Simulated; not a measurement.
# A geometry optimisation of CMgOP with PBE-D3(BJ)/def2-SVP

The starting geometry of this gas-phase doublet was optimised with GFN2-xTB.

```xyz
4

C    -1.8021   -1.5019   -0.5290
Mg   -0.0566   -1.0686   -1.9152
O    -2.3921   -1.2472   -1.5429
P    -0.6850   -1.7658    0.5833
```

Predict what becomes of its bonds when it is optimised with PBE-D3(BJ)/def2-SVP.

A bond breaks, leaving `O=C=[P][Mg]`. Distances that change by over a tenth: Mg2–O3 (2.37 → 3.63 Å). Contacts that open: C1–Mg2 (2.27 → 2.85 Å).

The energy falls by 0.33 eV over 10 steps:

```csv
step,E − E(last) (eV)
1,0.332
2,0.268
3,0.244
4,0.208
5,0.172
6,0.048
7,0.008
8,0.001
9,0.000
10,0.000
```

Final geometry (Å):

```yaml
atoms:
  - { symbol: C, position_ang: [-1.9702, -1.4742, -0.6524] }
  - { symbol: Mg, position_ang: [0.6210, -1.0816, -1.7841] }
  - { symbol: O, position_ang: [-2.9610, -1.3363, -1.2837] }
  - { symbol: P, position_ang: [-0.6257, -1.6916, 0.3163] }
```

Frequencies at the end are all real (lowest 83 cm⁻¹). Open shells are spin-unrestricted. Run with an electronic-structure code, 85 s on 1 thread of AMD EPYC (Zen 3) (shared host).
